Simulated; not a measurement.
An input meant for mer-MnBr3(THF)3 (C₁₂H₂₄Br₃MnO₃) (charge 0, quintet; atoms displaced at random, 0.15 Å in each coordinate).

```yaml
crystal:
  periodic: [false, false, false]
  atoms:
    - {symbol: Br, position_ang: [0.799846, -0.030425, 2.529488]}
    - {symbol: Br, position_ang: [0.575480, -0.108173, -2.510880]}
    - {symbol: Br, position_ang: [3.155781, -0.316068, 0.239878]}
    - {symbol: C, position_ang: [-2.469697, -0.656687, -0.820156]}
    - {symbol: C, position_ang: [-3.782159, -0.539050, 0.064210]}
    - {symbol: C, position_ang: [-3.508552, 0.722651, 0.053392]}
    - {symbol: C, position_ang: [-2.122916, 1.147762, 1.071469]}
    - {symbol: C, position_ang: [0.765887, 2.880822, -1.514078]}
    - {symbol: C, position_ang: [1.368766, 4.402945, -0.626161]}
    - {symbol: C, position_ang: [2.136648, 4.168233, 0.532027]}
    - {symbol: C, position_ang: [1.727777, 3.024873, 0.866886]}
    - {symbol: C, position_ang: [0.421134, -2.904743, 1.340134]}
    - {symbol: C, position_ang: [0.316007, -4.751666, 0.418269]}
    - {symbol: C, position_ang: [1.901821, -4.130554, -0.163886]}
    - {symbol: C, position_ang: [1.140628, -3.323289, -1.070226]}
    - {symbol: Mn, position_ang: [0.481383, -0.003854, -0.103074]}
    - {symbol: O, position_ang: [-1.271887, 0.238071, -0.155525]}
    - {symbol: O, position_ang: [0.562933, 2.347324, 0.208074]}
    - {symbol: O, position_ang: [0.518843, -2.388465, 0.087473]}
    - {symbol: H, position_ang: [-2.052304, -1.976690, -0.273089]}
    - {symbol: H, position_ang: [-2.101353, -0.577383, -1.755646]}
    - {symbol: H, position_ang: [-4.496073, -0.865848, -0.654766]}
    - {symbol: H, position_ang: [-3.533522, -0.846470, 1.073386]}
    - {symbol: H, position_ang: [-3.660150, 1.846104, -0.708983]}
    - {symbol: H, position_ang: [-4.020097, 1.218090, 0.986888]}
    - {symbol: H, position_ang: [-1.613183, 2.054114, 0.302654]}
    - {symbol: H, position_ang: [-1.934790, 1.065413, 1.719359]}
    - {symbol: H, position_ang: [-0.224737, 2.993703, -1.773333]}
    - {symbol: H, position_ang: [1.683268, 2.530642, -2.166902]}
    - {symbol: H, position_ang: [1.645361, 4.982575, -1.622358]}
    - {symbol: H, position_ang: [0.411118, 4.932899, -0.428225]}
    - {symbol: H, position_ang: [3.160683, 3.910023, -0.191088]}
    - {symbol: H, position_ang: [2.439495, 4.992010, 0.978975]}
    - {symbol: H, position_ang: [2.581723, 2.194509, 1.461545]}
    - {symbol: H, position_ang: [0.897186, 3.336911, 1.728254]}
    - {symbol: H, position_ang: [-0.559926, -3.115314, 1.672423]}
    - {symbol: H, position_ang: [1.344674, -2.996858, 1.549312]}
    - {symbol: H, position_ang: [0.956519, -5.153137, 1.508416]}
    - {symbol: H, position_ang: [-0.309825, -4.955969, 0.182511]}
    - {symbol: H, position_ang: [2.521975, -4.332901, -0.011208]}
    - {symbol: H, position_ang: [1.861804, -5.322249, -0.829764]}
    - {symbol: H, position_ang: [1.989415, -2.372909, -1.449883]}
    - {symbol: H, position_ang: [0.701681, -3.211491, -1.868776]}
basis:
  gaussian: {orbitals: cc-pVDZ, final_grid: {core_spheres: 1, valence_spheres: 1, degree: 5}}
magnetization: {spin_polarized: true, initial_magnetization: 4}
hamiltonian: {xc: {name: wB97M-V}}
accuracy: high
```

```sh
$ dft run in.yaml --threads 4 --pin off --events-out ev --progress --plain --max-ram 66560MiB --backend cuda --devices 0, --max-vram 37GiB
```

It prints (some lines left out):

```
Functional definition: wB97M-V
11392 factors; integrals over basis functions are off by at most 1.9e-7 eV
1348 factors; integrals over basis functions are off by at most 2.5e-9 eV
mean field evaluation 1: about -260347.8867 eV, gradient 5.5e1 eV
mean field evaluation 2: about -260340.2014 eV, gradient 7.9e1 eV
mean field evaluation 4: about -260363.5226 eV, gradient 1.2e1 eV
mean field evaluation 8: about -260364.3533 eV, gradient 1.3e0 eV
mean field evaluation 16: about -260209.0042 eV, gradient 3.4e-1 eV
mean field evaluation 32: about -260209.0155 eV, gradient 2.8e-3 eV
mean field evaluation 64: about -260209.0155 eV, gradient 7.7e-7 eV
mean field -260209.01546615 eV, -9562.5049423754 hartree, gradient 8.2e-8 eV, S^2 6.248591; 6 other end points of the search recorded, 0 dependent functions left out
reference -260209.01552653 eV, -9562.5049445946 hartree; 127, 123 occupied and 327, 331 virtual orbitals, 11392 factors
Total energy: -260209.01552653 eV, -9562.5049445946 hartree
```

(1) Something in this input is off. What?

## Answers

(1) The integration grid is far too coarse. The run converged. The result belongs to that input, not to the species as meant. The charge 0 quintet is spin-contaminated (final ⟨S²⟩ up to 6.25, 6.00 for a pure state).

The run behind this (43 atoms in its input) took 2 min on one NVIDIA H100 GPU, with 4 threads of AMD EPYC 7R13. The host and GPU were shared, so the time is rough. The program was a development build.
